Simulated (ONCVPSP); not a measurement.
## Np (Z = 93): one change to an ONCV potential, before and after

ONCVPSP 4.0.1 input, shortened (lines: element, Z, core and valence counts, functional; n l f; lmax; l rc ep ncon nbas qcut; lloc lpopt rc5 dvloc0; l nproj debl; icmod fcfact rcfact), PBEsol, scalar-relativistic:

```
  Np 93.00   12    6  -116133      upf
    1    0    2.00
    2    0    2.00
    2    1    6.00
    3    0    2.00
    3    1    6.00
    3    2   10.00
    4    0    2.00
    4    1    6.00
    4    2   10.00
    4    3   14.00
    5    0    2.00
    5    1    6.00
    5    2   10.00
    5    3    4.00
    6    0    2.00
    6    1    6.00
    6    2    1.00
    7    0    2.00
    3
    0    2.70    0.00    4    8    5.50
    1    3.00    0.00    4    7    5.10
    2    1.20    0.00    3    7   13.80
    3    1.85    0.00    4    9    7.80
    4    4    0.85    3.00
    0    3    2.00
    1    2    3.00
    2    2    1.90
    3    2    3.50
    3    4.50    1.75
```

All-electron outer shells of the reference configuration (PBEsol, scalar-relativistic, ld1.x):

| shell | level (eV) | outermost node (bohr) | outermost maximum (bohr) |
| --- | --- | --- | --- |
| 5p | -217.27 | 0.40 | 0.69 |
| 5d | -104.61 | 0.42 | 0.78 |
| 6s | -50.01 | 0.76 | 1.32 |
| 6p | -24.01 | 0.87 | 1.58 |
| 7s | -4.34 | 1.71 | 3.42 |
| 5f | -4.29 | 0.43 | 1.02 |
| 6d | -2.29 | 1.05 | 2.35 |

Change: s: qcut 3.3.

Cutoffs: the cutoffs (Ha) at which the residual kinetic energy of the hardest occupied pseudo-wave falls to 1 and 0.1 mHa per electron; they do not see the model core or the augmentation charge, which bear on the density cutoff. Errors are all-electron minus pseudo energies relative to the spin-unpolarised reference configuration.

Problem. What does the change do?

Solution. The potential gets neither clearly harder nor softer (44 Ha and 54 Ha → 44 Ha and 54 Ha); both files keep a bound ghost (f, p, s); of the 3 tests that both files solve, the error grows in 1 and shrinks in 0 by more than 15 % and 0.3 meV (median size 12.5 → 16.5 meV); the range in which the s phases agree narrows (upper end at the end of the scan → 3.7).

| quantity | base | changed |
| --- | --- | --- |
| cutoff, loose | 44 Ha | 44 Ha |
| cutoff, tight | 54 Ha | 54 Ha |
| loose cutoff by channel | s 8.2 Ha, p 5.1 Ha, d 44 Ha, f 28 Ha | s 3.4 Ha, p 5.1 Ha, d 44 Ha, f 28 Ha |
| bound ghosts | s, p, f | s, p, f |
| GHOST(+) flags under 300 eV | none | none |
| tests with a reliable result | 3 of 4 | 3 of 4 |
| error for 5d10 5f4 6s2 6p6 6d1 7s1, meV [ΔE 6.86 eV] | -4.3 | -4.8 |
| error for 5d10 5f4 6s2 6p6 6d1 7s0, meV [ΔE 19.09 eV] | -13 | -17 |
| error for 5d10 5f3 6s2 6p6 6d2 7s1, meV [ΔE 10.57 eV] | +145 | +142 |
| s: phases at 2.74 bohr within 0.05 rad from the reference energy up to (Ha; the scan ends near 5) | to the end of the scan | 3.7 |
| p: phases at 3.04 bohr within 0.05 rad from the reference energy up to (Ha; the scan ends near 5) | 3.4 | 3.4 |
| d: phases at 1.22 bohr within 0.05 rad from the reference energy up to (Ha; the scan ends near 5) | to the end of the scan | to the end of the scan |
| f: phases at 1.88 bohr within 0.05 rad from the reference energy up to (Ha; the scan ends near 5) | to the end of the scan | to the end of the scan |
| rms error of d²Exc/dni dnj with the model core, mHa | 2.10 | 2.40 |

 A true bound ghost makes a file unfit for plane-wave use even where its test errors are small: the radial tests pick states by their node count and pass the ghost by.

The phases are scanned on a grid, which can step over a narrow ghost, so a range of agreement may be shorter than given.

Run times: of two timed runs behind this, the shorter took 7.1 s of wall time and the longer 7.2 s, on one thread (processor not recorded).
